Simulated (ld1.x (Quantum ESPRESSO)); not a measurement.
**Building the RRKJ potential for P (PBEsol, scalar-relativistic).**

The input file (ld1.x (Quantum ESPRESSO) 7.5):

```
&input
   title='P', zed=15., rel=1, dft='PBESOL', iswitch=3,
   config='[Ne] 3s2 3p3 3d-2',
   nld=3, rlderiv=0.80, eminld=-15.0, emaxld=5.0, deld=0.04
 /
 &inputp
   pseudotype=2, tm=.false., rho0=0.02, lloc=2,
   nlcc=.false.,
   file_pseudopw='P.UPF', file_wfcaegen='ae.wfc', file_wfcncgen='nc.wfc', file_beta='beta', file_chi='chi'
 /
3
2S  1  0   2.00   0.00  0.45  0.45  0.0
2P  2  1   6.00   0.00  0.70  0.70  0.0
3D  3  2  -2.00  -0.20  0.65  0.65  0.0
 &test
   configts(1)='2s2 2p6 3s2 3p3'
 /
```

Command:

```bash
ld1.x < P.in > P.out
```

The program printed (shortened: banner, matrices, multipoles, cross overlaps and the repeated all-electron block are left out):

```
Program LD1 v.7.5
     --------------------------- All-electron run ----------------------------

     P
     scalar relativistic calculation

     atomic number is 15.00
     dft =PBESOL   lsd =0 sic =0 latt =0  beta=0.20 tr2=1.0E-14
     Exchange-correlation= PBESOL
                           (   1   4  10   8   0   0   0)
     mesh =1147 r(mesh) = 101.18493 a.u. xmin = -7.00 dx = 0.01250
     1 Ry =  13.60569312 eV, c = 137.03599908

     n l     nl                  e(Ry)          e(Ha)          e(eV)
     1 0     1S 1( 2.00)      -152.8972       -76.4486     -2080.2726
     2 0     2S 1( 2.00)       -12.7571        -6.3785      -173.5690
     2 1     2P 1( 6.00)        -9.1382        -4.5691      -124.3309
     3 0     3S 1( 2.00)        -1.0229        -0.5114       -13.9170
     3 1     3P 1( 3.00)        -0.4027        -0.2014        -5.4796

     final scf error:  1.2E-15 reached in  22 iterations

     Etot =    -682.627528 Ry,    -341.313764 Ha,   -9287.620662 eV

     Ekin =     684.620664 Ry,     342.310332 Ha,    9314.738661 eV
     Encl =   -1629.358797 Ry,    -814.679399 Ha,  -22168.555779 eV
     Eh   =     306.879675 Ry,     153.439837 Ha,    4175.310678 eV
     Exc  =     -44.769070 Ry,     -22.384535 Ha,    -609.114222 eV

     normalization and overlap integrals

     s(1S/1S) =  1.000000  <r> =   0.1037  <r2> =    0.0145  r(max) =   0.0675
     s(2S/2S) =  1.000000  <r> =   0.5205  <r2> =    0.3231  r(max) =   0.4187
     s(2P/2P) =  1.000000  <r> =   0.4857  <r2> =    0.2962  r(max) =   0.3559
     s(3S/3S) =  1.000000  <r> =   1.8976  <r2> =    4.1944  r(max) =   1.5753
     s(3P/3P) =  1.000000  <r> =   2.3706  <r2> =    6.7667  r(max) =   1.8302

     ------------------------ End of All-electron run ------------------------

     --------------------- Generating NC pseudopotential ---------------------

      Generating local pot.: lloc=2, matching radius rcloc =   0.6500

      Wfc   2S  rcut= 0.446  Estimated cut-off energy=      226.96 Ry
      Using 4 Bessel functions for this wfc, rho(0) = 0.020
      This function has    0 nodes for 0 < r <    0.446

      Wfc   2P  rcut= 0.699  Estimated cut-off energy=      366.82 Ry
      This function has    0 nodes for 0 < r <    0.699

     ------------------- End of pseudopotential generation -------------------

     Computing logarithmic derivative in   0.79710
     Computing logarithmic derivative in   0.79710
     Computing the partial wave expansion
     R is outside the sphere for l=    0 j= 0.00
     R is outside the sphere for l=    1 j= 0.00
       no projector for channel:   2

     ---------------------- Testing the pseudopotential ----------------------

     P
     scalar relativistic calculation

     atomic number is 15.00   valence charge is 13.00
     dft =PBESOL   lsd =0 sic =0 latt =0  beta=0.20 tr2=1.0E-14
     mesh =1147 r(mesh) = 101.18493 xmin = -7.00 dx = 0.01250

     n l     nl             e AE (Ry)        e PS (Ry)    De AE-PS (Ry)
     1 0     2S   1( 2.00)      -12.75708      -12.75721        0.00012
     2 1     2P   1( 6.00)       -9.13816       -9.13821        0.00005
     2 0     3S   1( 2.00)       -1.02288       -1.02494        0.00206
     3 1     3P   1( 3.00)       -0.40274       -0.39580       -0.00694  !

     eps = 9.9E-15  iter =111

     Etot =    -682.627528 Ry,    -341.313764 Ha,   -9287.620662 eV
     Etotps =  -247.462175 Ry,    -123.731087 Ha,   -3366.894406 eV

     Ekin =     181.269902 Ry,      90.634951 Ha,    2466.302663 eV
     Encl =    -558.153902 Ry,    -279.076951 Ha,   -7594.070699 eV
     Ehrt =     171.604278 Ry,      85.802139 Ha,    2334.795151 eV
     Ecxc =     -25.155800 Ry,     -12.577900 Ha,    -342.262098 eV
     Epseu=     -17.026654 Ry,      -8.513327 Ha,    -231.659423 eV

     ---------------------- End of pseudopotential test ----------------------
```

Generation and configuration tests took about 4 s on one core of a shared server CPU.

Transferability test of the new file with ld1.x, input:

```
&input
   title='P', zed=15., rel=1, dft='PBESOL', iswitch=2,
   config='[Ne] 3s2 3p3 3d-2'
 /
 &test
   file_pseudo='P.UPF', nconf=8,
   configts(1)='2s2 2p6 3s2 3p3',
   configts(2)='2s2 2p6 3s2 3p2',
   configts(3)='2s2 2p6 3s2 3p1',
   configts(4)='2s2 2p6 3s2 3p0',
   configts(5)='2s2 2p6 3s0 3p5',
   configts(6)='2s2 2p6 3s2 3p2.5',
   configts(7)='2s2 2p6 3s1 3p3',
   configts(8)='2s2 2p6 3s1 3p4'
 /
```

```bash
ld1.x < P.test.in > P.test.out
```

Pseudopotential blocks of its output, shortened (energy terms left out; the distinct warnings before each block abridged to one line each):

```
     Warning: convergence not achieved
     ---------------------- Testing the pseudopotential ----------------------

     n l     nl             e AE (Ry)        e PS (Ry)    De AE-PS (Ry)
     1 0     2S   1( 2.00)      -12.75708      -12.75721        0.00012
     2 1     2P   1( 6.00)       -9.13816       -9.13821        0.00005
     2 0     3S   1( 2.00)       -1.02288       -1.02494        0.00206
     3 1     3P   1( 3.00)       -0.40274       -0.39580       -0.00694  !

     eps = 1.0E-12  iter =201

     Etot =    -682.627529 Ry,    -341.313765 Ha,   -9287.620682 eV
     Etotps =  -247.462175 Ry,    -123.731087 Ha,   -3366.894406 eV

     ---------------------- End of pseudopotential test ----------------------

          Warning: convergence not achieved
     ---------------------- Testing the pseudopotential ----------------------

     n l     nl             e AE (Ry)        e PS (Ry)    De AE-PS (Ry)
     1 0     2S   1( 2.00)      -13.53773      -13.53046       -0.00727  !
     2 1     2P   1( 6.00)       -9.92029       -9.91219       -0.00810  !
     2 0     3S   1( 2.00)       -1.70722       -1.70576       -0.00146
     3 1     3P   1( 2.00)       -1.04225       -1.03025       -0.01200  !

     eps = 1.4E-13  iter =201

     Etot =    -681.914725 Ry,    -340.957363 Ha,   -9277.922487 eV
     Etotps =  -246.758764 Ry,    -123.379382 Ha,   -3357.324025 eV
     dEtot_ae =       0.712804 Ry
     dEtot_ps =       0.703410 Ry,   Delta E=       0.009394 Ry

     ---------------------- End of pseudopotential test ----------------------

          ---------------------- Testing the pseudopotential ----------------------

     n l     nl             e AE (Ry)        e PS (Ry)    De AE-PS (Ry)
     1 0     2S   1( 2.00)      -14.48530      -14.46885       -0.01645  !
     2 1     2P   1( 6.00)      -10.87084      -10.85212       -0.01872  !
     2 0     3S   1( 2.00)       -2.49135       -2.48638       -0.00497
     3 1     3P   1( 1.00)       -1.78162       -1.76378       -0.01785  !

     eps = 9.2E-15  iter =169

     Etot =    -680.510043 Ry,    -340.255022 Ha,   -9258.810817 eV
     Etotps =  -245.368831 Ry,    -122.684416 Ha,   -3338.413023 eV
     dEtot_ae =       2.117486 Ry
     dEtot_ps =       2.093343 Ry,   Delta E=       0.024143 Ry

     ---------------------- End of pseudopotential test ----------------------

          Warning: convergence not achieved
     ---------------------- Testing the pseudopotential ----------------------

     n l     nl             e AE (Ry)        e PS (Ry)    De AE-PS (Ry)
     1 0     2S   1( 2.00)      -15.57769      -15.54937       -0.02832  !
     2 1     2P   1( 6.00)      -11.96794      -11.93513       -0.03281  !
     2 0     3S   1( 2.00)       -3.34810       -3.33897       -0.00913  !
     3 1     3P   1( 0.00)       -2.59566       -2.57036       -0.02530  !

     eps = 5.7E-13  iter =201

     Etot =    -678.326721 Ry,    -339.163360 Ha,   -9229.105201 eV
     Etotps =  -243.206797 Ry,    -121.603399 Ha,   -3308.997050 eV
     dEtot_ae =       4.300809 Ry
     dEtot_ps =       4.255377 Ry,   Delta E=       0.045431 Ry

     ---------------------- End of pseudopotential test ----------------------

          ---------------------- Testing the pseudopotential ----------------------

     n l     nl             e AE (Ry)        e PS (Ry)    De AE-PS (Ry)
     1 0     2S   1( 2.00)      -12.97579      -12.99372        0.01793  !
     2 1     2P   1( 6.00)       -9.35475       -9.37512        0.02038  !
     2 0     3S   1( 0.00)       -1.12217       -1.12840        0.00623  !
     3 1     3P   1( 5.00)       -0.48235       -0.47746       -0.00489

     eps = 7.7E-15  iter = 64

     Etot =    -681.366871 Ry,    -340.683435 Ha,   -9270.468547 eV
     Etotps =  -246.181322 Ry,    -123.090661 Ha,   -3349.467523 eV
     dEtot_ae =       1.260659 Ry
     dEtot_ps =       1.280852 Ry,   Delta E=      -0.020194 Ry

     ---------------------- End of pseudopotential test ----------------------

          ---------------------- Testing the pseudopotential ----------------------

     n l     nl             e AE (Ry)        e PS (Ry)    De AE-PS (Ry)
     1 0     2S   1( 2.00)      -13.12447      -13.12107       -0.00341
     2 1     2P   1( 6.00)       -9.50612       -9.50234       -0.00378
     2 0     3S   1( 2.00)       -1.35038       -1.35063        0.00025
     3 1     3P   1( 2.50)       -0.70803       -0.69861       -0.00942  !

     eps = 2.9E-15  iter =146

     Etot =    -682.351167 Ry,    -341.175584 Ha,   -9283.860587 eV
     Etotps =  -247.189885 Ry,    -123.594942 Ha,   -3363.189714 eV
     dEtot_ae =       0.276362 Ry
     dEtot_ps =       0.272290 Ry,   Delta E=       0.004072 Ry

     ---------------------- End of pseudopotential test ----------------------

          ---------------------- Testing the pseudopotential ----------------------

     n l     nl             e AE (Ry)        e PS (Ry)    De AE-PS (Ry)
     1 0     2S   1( 2.00)      -13.64657      -13.64960        0.00303
     2 1     2P   1( 6.00)      -10.02795      -10.03151        0.00356
     2 0     3S   1( 1.00)       -1.75782       -1.75920        0.00138
     3 1     3P   1( 3.00)       -1.08595       -1.07581       -0.01014  !

     eps = 7.9E-15  iter = 51

     Etot =    -681.246262 Ry,    -340.623131 Ha,   -9268.827582 eV
     Etotps =  -246.079263 Ry,    -123.039631 Ha,   -3348.078935 eV
     dEtot_ae =       1.381267 Ry
     dEtot_ps =       1.382912 Ry,   Delta E=      -0.001644 Ry

     ---------------------- End of pseudopotential test ----------------------

          ---------------------- Testing the pseudopotential ----------------------

     n l     nl             e AE (Ry)        e PS (Ry)    De AE-PS (Ry)
     1 0     2S   1( 2.00)      -12.86969      -12.87862        0.00894  !
     2 1     2P   1( 6.00)       -9.24976       -9.25984        0.01008  !
     2 0     3S   1( 1.00)       -1.07477       -1.07899        0.00422
     3 1     3P   1( 4.00)       -0.44425       -0.43837       -0.00588  !

     eps = 5.2E-15  iter =179

     Etot =    -682.002110 Ry,    -341.001055 Ha,   -9279.111418 eV
     Etotps =  -246.827185 Ry,    -123.413593 Ha,   -3358.254937 eV
     dEtot_ae =       0.625419 Ry
     dEtot_ps =       0.634989 Ry,   Delta E=      -0.009570 Ry

     ---------------------- End of pseudopotential test ----------------------
```
